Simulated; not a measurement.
System: C$_{4}$H$_{3}$OSe, net charge 0, doublet state. It need not be the lowest isomer of its formula. 
Structure (B3LYP-D3(BJ)/def2-TZVP minimum search):
```
C
C 1 1.3336
O 2 1.3520 1 129.24
H 3 0.9641 2 110.43 1 145.42
C 1 1.4145 2 120.80 3 175.32
C 5 1.3579 1 112.92 2 -0.04
H 6 1.0780 5 127.91 1 177.64
H 5 1.0806 6 123.31 7 -1.02
Se 6 1.8824 7 120.10 5 178.80
```
Charge 0, spin multiplicity 2.

Basis-set convergence of Hartree-Fock and CCSD(T) correlation energies (hartree) with the program. Cores are frozen in the correlated levels unless marked. Open shells are spin-unrestricted. No spin-orbit coupling. Frozen are the shells of the preceding noble gas and the d and f shells that filled before the atom's block. No relativistic terms.

The UHF reference is spin-contaminated (<S^2> 0.45 over the pure value in the largest basis). 

```json
[
 {"basis": "cc-pVDZ", "functions": "112", "E(HF)": "-2627.80007", "E(corr, CCSD(T))": "-0.85380"},
 {"basis": "cc-pVTZ", "functions": "235", "E(HF)": "-2627.94132", "E(corr, CCSD(T))": "-1.05500"},
 {"basis": "cc-pVQZ", "functions": "433", "E(HF)": "-2627.96043", "E(corr, CCSD(T))": "-1.12054"}
]
```

Extrapolating the two largest sets (X = 3 and 4) as X^-3: E(corr) = (64·(-1.12054) - 27·(-1.05500))/37 = -1.1684 Eh, an estimate of the basis-set limit. The largest set recovers 95.9 % of it, the smallest 73.1 %.
